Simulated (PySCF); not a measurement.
FMg, doublet, at a GFN2-xTB geometry (such geometries of metal compounds can be far from the true shape) (the spin is typed, not shown lowest).

The PySCF input:
```python
from pyscf import gto, scf, dft

mol = gto.M(
    atom='''
Mg   -0.000000   -0.000000   -0.741648
F     0.000000    0.000000    0.988863
''',
    basis='pcseg-1',
    charge=0,
    spin=1,
    verbose=4,
)

mf = dft.UKS(mol)
mf.xc = 'pbe'
mf.kernel()
```

Task: What does this run give for the HOMO energy, <S^2>?

Result: 
```yaml
HOMO energy: -4.69 eV
"<S^2>": 0.751
```

These values belong to the state on which the SCF converged, which isn't shown to be the lowest.
